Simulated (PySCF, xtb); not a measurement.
C5H9N, SMILES C#CCCNC.

GFN2-xTB (xtb) at its own geometry gives an orbital gap of 5.70 eV and a dipole moment of 1.16 D.

Geometry optimised at B3LYP-D3(BJ)/def2-SVP. Other conformers were not sampled.

What does PBE/def2-TZVP (PySCF) give? (The exact figures need the calculation; the answer reports its results.)

gap 5.16 eV (levels -5.19 and -0.03 eV), dipole 1.23 D.
